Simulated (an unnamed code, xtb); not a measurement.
**Two isomers of C3H9BrOSi**

Structure I is `CC(C)O[SiH2]Br`, a singlet and structure II is `CCCO[SiH2]Br`, a singlet. Both are isolated molecules in the gas phase, relaxed with PBE-D3(BJ)/def2-SVP; each stands in its lowest conformer found.

Runs give these differences E(II) − E(I): GFN2-xTB +0.133 eV; HF/STO-3G +0.114 eV (at GFN2-xTB geometries); r2SCAN-D4/def2-SVP +0.155 eV (at GFN2-xTB geometries).

Estimate E(II) − E(I) at the level CCSD(T)/def2-SVP + ΔMP2/def2-TZVPP.

Calculated at CCSD(T)/def2-SVP + ΔMP2/def2-TZVPP: E(II) − E(I) = +0.159 eV, so structure I lies lower.

How the difference moves with the method:

| level | geometry | E(II) − E(I) (eV) | departure from the last row (eV) | job, with rough time for the two |
| --- | --- | --- | --- | --- |
| GFN2-xTB | GFN2-xTB | +0.133 | −0.026 | optimisation |
| HF/STO-3G | GFN2-xTB | +0.114 | −0.045 | single point, 0.54 s |
| r2SCAN-D4/def2-SVP | GFN2-xTB | +0.155 | −0.004 | single point, 5.1 s |
| PBE-D3(BJ)/def2-SVP | PBE-D3(BJ)/def2-SVP | +0.136 | −0.024 | optimisation, 70 s |
| HF/def2-SVP | PBE-D3(BJ)/def2-SVP | +0.111 | −0.048 | part of the CCSD(T) run |
| MP2/def2-SVP | PBE-D3(BJ)/def2-SVP | +0.162 | +0.003 | part of the CCSD(T) run |
| CCSD(T)/def2-SVP | PBE-D3(BJ)/def2-SVP | +0.157 | −0.002 | single point |
| CCSD(T)/def2-SVP + ΔMP2/def2-TZVPP | PBE-D3(BJ)/def2-SVP | +0.159 |  | single point, 1.9 min |

As drawn, both hold the same kinds of bond in the same numbers. Structure I has 2 methyl groups, II 1.

The levels shown agree on the order. The largest departure from CCSD(T)/def2-SVP + ΔMP2/def2-TZVPP is that of HF/def2-SVP, 0.048 eV. The last row adds to CCSD(T) the change of the MP2 difference between the two basis sets, here +0.002 eV.

With thermal terms from frequencies at re-optimised GFN2-xTB minima (ideal gas, soft modes damped towards free rotors, one conformer each, 298.15 K, 1 atm): on the last row, ΔE + ΔZPE = +0.175, ΔH = +0.170, ΔG = +0.181 eV.

The correlated steps freeze 18 core orbitals; the filled d shell of Br is correlated, in a basis made for valence electrons. Codes used: unnamed code, xtb 6.7.1; the last row on 4 threads of Arm Neoverse V1 on a shared host.
